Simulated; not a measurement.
Consider the redistribution: `C[SiH2][Se]C` + `OC(F)BCl` → `C[SiH2]C(O)F` + `C[Se]BCl`.

Gas-phase electronic energies from the program, PBE0-D4/def2-TZVP geometries. CBS: MP2 limit from def2 TZ/QZ plus the TZ coupled-cluster correction, frozen cores. DFT in def2-TZVPP. B3LYP here is the variant with VWN-RPA as its local correlation; programs differ in this. For Se outer-core shells are correlated without core-valence functions, which leaves a few kJ/mol of doubt a bond. Scalar relativity is left out up to krypton. One conformer a species, not always the lowest.

```csv
level,ΔE (kJ/mol),difference from CCSD(T)/CBS
PBE-D4,-14.0,-4.5
r2SCAN-D4,-13.0,-3.5
PBE0-D4,-9.4,0.1
B3LYP-D4,-9.1,0.4
ωB97X-V,-7.5,2.0
ωB97M-V,-8.2,1.3
B2PLYP,-10.4,-0.9
PBE,-14.8,-5.3
r2SCAN,-13.3,-3.8
PBE0,-10.2,-0.7
B3LYP,-10.3,-0.8
HF/def2-TZVPP,5.4,14.9
MP2/def2-TZVPP,-11.5,-2.0
SCS-MP2/def2-TZVPP,-9.3,0.2
CCSD/def2-TZVPP,-8.0,1.5
CCSD(T)/def2-TZVPP,-10.8,-1.3
HF/def2-QZVPP,5.5,15.0
MP2/def2-QZVPP,-10.7,-1.2
SCS-MP2/def2-QZVPP,-8.5,1.0
HF/CBS(def2),5.5,15.0
MP2/CBS(def2),-10.2,-0.7
CCSD/CBS(def2),-6.7,2.8
CCSD(T)/CBS,-9.5,0
```

Largest T1 diagnostic among the species: 0.013.

In def2-TZVPP, CCSD(T) changes the Hartree–Fock value by −16.2 kJ/mol (the triples alone add −2.8 kJ/mol) and MP2 changes it by −16.8 kJ/mol. From PBE to PBE0 (25 % exact exchange), in def2-TZVPP and without D4, ΔE moves by +4.6 kJ/mol.

CCSD(T)/CBS has its own doubt, a few kJ/mol and more with outer-core shells, so smaller differences from it don't rank the levels.

Wall-clock times of runs on species here (8 to 12 atoms): PBE-D4/def2-TZVPP single point (4 runs), 1.9 to 2.9 s each; r2SCAN-D4/def2-TZVPP single point (4 runs), 3.3 to 6 s each; MP2/def2-QZVPP single point (4 runs), 14 to 25 s each; PBE0-D4/def2-TZVP vibrational analysis (3 runs), 91 s to 2.3 min each. They ran on 2 to 4 threads of Arm Neoverse V1 or Arm Neoverse V2 (where recorded). Some hosts were shared, so the times are rough. The program was a development build.
